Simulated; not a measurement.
Results of a calculation; reference values are marked as such.
Fe7+, 19 electrons, occupied as [Ne] 3s1 3p6 3d1 4d1 (not the ground configuration). Level of theory: Dirac Kohn-Sham, PBE, spin-unpolarised, spherical densities, point nucleus; open shells fill j = l - 1/2 first (a radial shooting solver on a logarithmic mesh with Libxc functionals).

Spin-orbit splittings of the eigenvalues, e(l+1/2) - e(l-1/2), with zeta = 2 splitting/(2l+1) and mean radii in bohr:

shell	occ.	splitting (eV)	zeta (eV)	<r> j=l-1/2	<r> j=l+1/2
2p	6	12.50	8.333	0.2330	0.2360
3p	6	1.966	1.310	0.7592	0.7654
3d	1	0.2907	0.1163	0.7577	0.7594
4p	0	0.4682	0.3122	1.780	1.790
4d	1	0.07017	0.02807	1.962	1.965
4f	0	0.008546	0.002442	2.037	2.038
5d	0	0.03192	0.01277	3.510	3.513

Run time: the calculation behind this needed 0.11 s (wall time) on one thread of Intel Xeon Platinum 8375C. The host was shared, so the time is rough.
